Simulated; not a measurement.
Start from `C[N]([SiH3])[AlH][F]` and change one atom or group to get `BN(C)[SiH3]`.

PBE0-D4/def2-TZVP geometries, multiplicity 1. Each molecule was computed in one conformer, which needn't be the lowest.

```tsv
property	`C[N]([SiH3])[AlH][F]`
HOMO energy (B3LYP/def2-TZVPP) / eV	-7.16
size of the dipole moment (ωB97M-V/def2-TZVPP) / D	2.02
HOMO energy (PBE0/def2-TZVPP) / eV	-7.38
HOMO–LUMO gap (PBE0/def2-TZVPP) / eV	6.88
LUMO energy (ωB97M-V/def2-TZVPP) / eV	1.04
size of the dipole moment (B3LYP/def2-TZVPP) / D	2.06
```

What does the change do to each property? (An estimate is asked.)

The program gave:
| property | `BN(C)[SiH3]` | shift |
| --- | --- | --- |
| HOMO energy (B3LYP/def2-TZVPP) / eV | -7.79 | -0.63 |
| size of the dipole moment (ωB97M-V/def2-TZVPP) / D | 1.45 | -0.57 |
| HOMO energy (PBE0/def2-TZVPP) / eV | -8.02 | -0.64 |
| HOMO–LUMO gap (PBE0/def2-TZVPP) / eV | 7.88 | 1.00 |
| LUMO energy (ωB97M-V/def2-TZVPP) / eV | 1.65 | 0.61 |
| size of the dipole moment (B3LYP/def2-TZVPP) / D | 1.46 | -0.60 |

With PBE0 the HOMO falls by 0.64 eV and the LUMO rises by 0.36 eV, so the gap widens by about 1.00 eV. PBE moves the HOMO by -0.68 eV and ωB97M-V by -0.65 eV. Dipoles are sizes alone; their direction can turn.

B3LYP here is the variant with VWN-RPA as its local correlation; programs differ in this.

Positive LUMOs are unbound, so they and the gaps depend on the basis.

Wall times of runs on species here (12 atoms): PBE0-D4/def2-TZVPP single point (2 runs), 3.5 to 4.9 s each on 2 to 4 threads; wB97M-V/def2-TZVPP single point (2 runs), 13 to 21 s each on 2 to 4 threads; PBE0-D4/def2-TZVP relaxation (2 runs), 28 to 52 s each on 2 to 4 threads; PBE0-D4/def2-TZVP vibrational analysis, 3.8 min on 2 threads. The processor was Arm Neoverse V1 (where recorded). Some hosts were shared with other jobs. The program was a development build.
